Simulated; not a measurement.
Spin polarisation of the 5f7 shell in the curium ion Cm+. Start: [Rn] 5f(up 3.5, down 3.5) 7s2; electrons of 5f are moved from spin down to spin up, other shells keep equal spins. Calculated with a radial shooting solver on a logarithmic mesh with Libxc functionals: scalar-relativistic Kohn-Sham, LDA (Slater exchange, Perdew-Wang correlation), spin-polarised, spherical densities, point nucleus.

moment (Bohr magnetons),E - E(0) (eV),e(5f up) (eV),e(5f down) (eV),7s down minus up (eV),6p down minus up (eV),6s down minus up (eV)
0,0.000,-14.764,-14.764,0.000,0.000,0.000
1,-0.134,-15.022,-14.488,0.067,0.373,0.508
2,-0.534,-15.261,-14.193,0.133,0.747,1.017
3,-1.202,-15.481,-13.878,0.201,1.123,1.528
4,-2.138,-15.682,-13.543,0.269,1.500,2.042
5,-3.342,-15.863,-13.187,0.338,1.881,2.558
6,-4.815,-16.024,-12.810,0.408,2.264,3.079
7,-6.557,-16.163,-12.410,0.480,2.652,3.604

At moment 7 the spin-polarisation energy is -6.557 eV and the 5f exchange splitting 3.754 eV, that is 0.536 eV per Bohr magneton; E = -I m^2/4 would give I = 0.535 eV.

Cost: 8 timed runs behind this needed 0.34 to 0.36 s of wall time each (median 0.36 s), on one thread (processor not recorded).
